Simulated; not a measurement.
Values are calculated unless marked as measured or tabulated.
Pr4+, 55 electrons, occupied as [Xe] 4f1.

Level of theory: Dirac Kohn-Sham, PBE, spin-unpolarised, spherical densities, point nucleus; open shells fill j = l - 1/2 first (a radial shooting solver on a logarithmic mesh with Libxc functionals).

Energy parts (eV):
| part | energy |
|---|---|
| total | -251427.72 |
| kinetic | 270482.07 |
| electron-nucleus | -610802.48 |
| Hartree | 94740.95 |
| exchange-correlation | -5848.26 |

Orbitals (lengths in bohr, moments of r in powers of bohr; r(max) is where P^2 peaks):
orbital,occ.,eigenvalue (eV),<r^2>,r(max)
1s1/2,2,-41829.67,0.0007895,0.01541
2s1/2,2,-6769.670,0.01247,0.08740
2p1/2,2,-6400.176,0.009133,0.06651
2p3/2,4,-5918.039,0.01039,0.07186
3s1/2,2,-1502.732,0.08467,0.2493
3p1/2,2,-1345.718,0.07964,0.2361
3p3/2,4,-1250.230,0.08708,0.2477
3d3/2,4,-976.4004,0.07098,0.1987
3d5/2,6,-955.8372,0.07309,0.2020
4s1/2,2,-339.7911,0.4332,0.5783
4p1/2,2,-280.8472,0.4604,0.5864
4p3/2,4,-259.9783,0.5001,0.6107
4d3/2,4,-162.9946,0.5857,0.6276
4d5/2,6,-159.2760,0.6011,0.6355
5s1/2,2,-80.8848,2.282,1.314
5p1/2,2,-63.7317,2.750,1.419
5p3/2,4,-60.2395,2.982,1.478
4f5/2,1,-48.7451,1.074,0.6579
4f7/2,0,-48.2936,1.090,0.6620

The highest occupied level is 4f5/2 at -48.745 eV. Summed over all electrons, <r^2> = 34.29 bohr^2, which gives a Langevin (diamagnetic) susceptibility term of -27.2 x 10^-6 cm^3/mol. The density falls to 0.001 e/bohr^3 at r = 3.27 bohr.

Time and hardware: the calculation behind this took 0.15 s on one thread (processor not recorded).
